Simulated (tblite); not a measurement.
A geometry optimisation, step by step.

C7H6FNSi.
SMILES with atom numbers: `[N:1]#[C:2]/[CH:3]=[C:4]1[CH:5]=[CH:6]/[C:7](=[CH:8]/[F:9])[SiH2:10]/1` (hydrogens: H11 on C3; H12 on C5; H13 on C6; H14 on C8; H15, H16 on Si10)

Computed with GFN2-xTB (tblite), gas phase: L-BFGS steps from a force-field or distance-geometry start until the largest atomic force falls under 0.01 eV/Å. 4 of its 32 geometries are shown.

Step 0: E = -743.3577 eV, largest atomic force 2.021 eV/Å
```
atom  x, y, z in Å  |  force x, y, z in eV/Å
N1     -3.927    0.742   -1.467   -0.414   0.332  -0.235
C2     -3.172    0.009   -1.022    1.460  -1.136   0.814
C3     -2.211   -0.903   -0.453   -1.328   0.374  -0.575
C4     -0.958   -0.561   -0.155    1.058  -0.248   0.500
C5      0.029   -1.479    0.432   -0.686   0.135  -0.359
C6      1.252   -0.988    0.675    0.633   0.221   0.210
C7      1.501    0.413    0.357    0.394  -0.158   0.214
C8      2.654    1.066    0.547   -0.433  -0.584  -0.031
F9      2.803    2.357    0.226   -0.121   0.070  -0.043
Si10   -0.093    1.107   -0.338   -0.651   0.937  -0.358
H11    -2.580   -1.911   -0.287   -0.070   0.062  -0.032
H12    -0.227   -2.515    0.636   -0.020   0.209  -0.039
H13     2.039   -1.602    1.111   -0.145   0.191  -0.128
H14     3.568    0.656    0.946    0.112  -0.102   0.080
H15    -0.712    2.138    0.541    0.225  -0.300  -0.307
H16     0.026    1.479   -1.763   -0.016  -0.002   0.290
```

Step 10: E = -743.4604 eV, largest atomic force 0.091 eV/Å
```
atom  x, y, z in Å  |  force x, y, z in eV/Å
N1     -3.893    0.712   -1.449    0.026   0.034   0.000
C2     -3.117   -0.005   -0.997   -0.007  -0.053   0.012
C3     -2.201   -0.911   -0.447   -0.084  -0.017  -0.030
C4     -0.938   -0.559   -0.142    0.044   0.046   0.011
C5      0.026   -1.468    0.424   -0.055  -0.028  -0.022
C6      1.254   -0.978    0.679    0.019  -0.033   0.021
C7      1.481    0.410    0.359   -0.004   0.046  -0.025
C8      2.639    1.034    0.548   -0.059  -0.013  -0.010
F9      2.777    2.332    0.226    0.043   0.036   0.001
Si10   -0.116    1.143   -0.357   -0.080   0.013  -0.015
H11    -2.591   -1.914   -0.292    0.075   0.026   0.020
H12    -0.245   -2.494    0.625    0.003  -0.027   0.013
H13     2.042   -1.580    1.101    0.058  -0.015   0.021
H14     3.556    0.625    0.952    0.007  -0.042   0.016
H15    -0.706    2.153    0.522    0.027  -0.007  -0.071
H16     0.023    1.510   -1.766   -0.013   0.035   0.057
```

Step 21: E = -743.4652 eV, largest atomic force 0.019 eV/Å
```
atom  x, y, z in Å  |  force x, y, z in eV/Å
N1     -3.872    0.723   -1.445    0.009  -0.001   0.003
C2     -3.117   -0.017   -0.994   -0.013  -0.014   0.001
C3     -2.202   -0.922   -0.445    0.016   0.005   0.001
C4     -0.940   -0.560   -0.142   -0.005  -0.001   0.003
C5      0.024   -1.470    0.424    0.012   0.006  -0.003
C6      1.252   -0.976    0.676    0.001   0.004   0.006
C7      1.471    0.414    0.353   -0.002  -0.003  -0.003
C8      2.633    1.029    0.548    0.008   0.007   0.006
F9      2.794    2.325    0.233    0.018   0.000   0.005
Si10   -0.128    1.146   -0.361   -0.011  -0.008  -0.006
H11    -2.569   -1.930   -0.280   -0.013   0.012  -0.007
H12    -0.244   -2.497    0.628   -0.005   0.008  -0.003
H13     2.047   -1.571    1.099    0.007  -0.003   0.001
H14     3.540    0.601    0.956   -0.004  -0.006  -0.002
H15    -0.709    2.174    0.497   -0.011  -0.001   0.008
H16     0.011    1.540   -1.760   -0.006  -0.005  -0.011
```

Step 31: E = -743.4656 eV, largest atomic force 0.009 eV/Å
```
atom  x, y, z in Å  |  force x, y, z in eV/Å
N1     -3.870    0.724   -1.444   -0.002   0.002  -0.001
C2     -3.117   -0.019   -0.993   -0.006  -0.005  -0.001
C3     -2.202   -0.924   -0.444    0.000   0.005  -0.002
C4     -0.941   -0.560   -0.142    0.007  -0.005   0.003
C5      0.026   -1.467    0.424    0.003  -0.006   0.000
C6      1.253   -0.972    0.675    0.000   0.003   0.002
C7      1.471    0.420    0.352    0.004  -0.001  -0.003
C8      2.636    1.029    0.549   -0.001  -0.005   0.002
F9      2.811    2.324    0.239   -0.005  -0.004   0.000
Si10   -0.132    1.146   -0.363    0.001   0.003   0.002
H11    -2.572   -1.931   -0.280    0.005   0.008   0.000
H12    -0.242   -2.494    0.628    0.005  -0.003   0.002
H13     2.050   -1.565    1.098   -0.004   0.006  -0.004
H14     3.538    0.591    0.959    0.001  -0.004   0.001
H15    -0.718    2.170    0.496   -0.005   0.004   0.004
H16     0.002    1.537   -1.764   -0.001  -0.001  -0.006
```

Problem. Summarise the path.

Solution. The energy falls by 10.41 kJ/mol from step 0 to step 31; nine tenths of that is first reached at step 7. It falls at every step. The largest force goes from 2.021 to 0.009 eV/Å. Among the bonds C2–C3 changes most, from 1.442 to 1.399 Å; the atoms move by 0.046 Å rms after alignment.

The cost below is that of the whole relaxation. On one thread, Arm Neoverse N1 (aarch64), no GPU, shared host with 64 logical CPUs at a one-minute load of 62, this took 0.43 s.
